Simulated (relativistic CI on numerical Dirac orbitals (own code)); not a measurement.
**What each ingredient does to the levels of Mt XXXI**

Base calculation: Dirac-Coulomb-Breit CI, KLI orbitals optimised for each configuration, model QED (radiative potential, 1s self-energy scaled to tabulated hydrogen-like ionisation energies), unscaled Slater integrals.

CI space (outside the closed core [Kr] 4d10 4f14): 5s²5p⁶5d¹⁰5f, 5s²5p⁶5d¹⁰6s, 5s²5p⁶5d¹⁰6p, 5s²5p⁶5d¹⁰5g, 5s²5p⁶5d⁹5f², 5s²5p⁶5d¹⁰6d, 5s²5p⁶5d⁹5f6s, 5s²5p⁶5d⁹5f5g, 5s²5p⁵5d¹⁰5f², 5s²5p⁶5d¹⁰7s, 5s²5p⁶5d¹⁰6f, 5s²5p⁶5d⁹5f6p, 5s²5p⁶5d¹⁰7p, 5s²5p⁵5d¹⁰5f5g, 5s²5p⁶5d¹⁰6g, 5s5p⁶5d¹⁰5f², 5s²5p⁶5d¹⁰7d, 5s²5p⁵5d¹⁰5f6s, 5s²5p⁶5d¹⁰8s, 5s²5p⁶5d¹⁰8p. Double excitations out of closed p, d and f shells are left out; levels of such configurations are missing from the list, as are those of other unlisted configurations, and high levels can miss mixing partners.

The lowest level and the first level of each name with at least 55 % of one term (blank where a level has no safe partner in the second run):

```csv
Level,Base (cm⁻¹),Shift (cm⁻¹)
5s²5p⁶5d¹⁰5f ²F°5/2,0,0
5s²5p⁶5d¹⁰5f ²F°7/2,58889,0
5s²5p⁶5d¹⁰6s ²S1/2,131744,+7640
5s²5p⁶5d¹⁰6p ²P°1/2,521672,+10686
5s²5p⁶5d¹⁰6p ²P°3/2,1115082,+10681
5s²5p⁶5d⁹5f² ⁴F3/2,1482730,+1525
5s²5p⁶5d⁹5f² ⁴P1/2,1544292,+1524
5s²5p⁶5d⁹5f² ⁴K15/2,1555839,+1524
5s²5p⁶5d⁹5f² ²D3/2,1584546,+1524
5s²5p⁶5d⁹5f6s ⁴P°1/2,1614005,+8891
5s²5p⁶5d⁹5f² ⁴I15/2,1618014,+1523
5s²5p⁶5d⁹5f6s ⁴P°3/2,1633489,+8891
5s²5p⁶5d⁹5f6s ²P°1/2,1646548,+8890
5s²5p⁶5d⁹5f² ²K15/2,1655181,+1523
```

At this charge transitions that keep the count of f electrons are usually good to a few per cent. Terms inside the open d or f shell come out 10 to 20 % too wide with unscaled integrals. Levels that differ in their count of f electrons can be misplaced by several ten thousand cm⁻¹, since the correlation energy of f electrons is missing or only estimated; rates across such gaps can be off by orders of magnitude.

**Question.** One thing was changed in a second run, which moved the levels as shown. Which?
A. QED terms removed
B. configuration mixing switched off
C. P86 correlation estimate
D. Breit term removed

**Answer.** C. P86 correlation estimate. A correlation estimate moves all levels of a configuration together before mixing; mixed levels move by a weighted share.

LS names give the leading component of a level, which can be under half, so a name can repeat, a term be missing and a line seem to break the LS rules.

Time and hardware: of two timed runs behind this, the shorter took 1.6 s of wall time and the longer 1.7 s, on one thread of AMD EPYC 9R45 (Zen 5). The hosts were shared with other jobs.
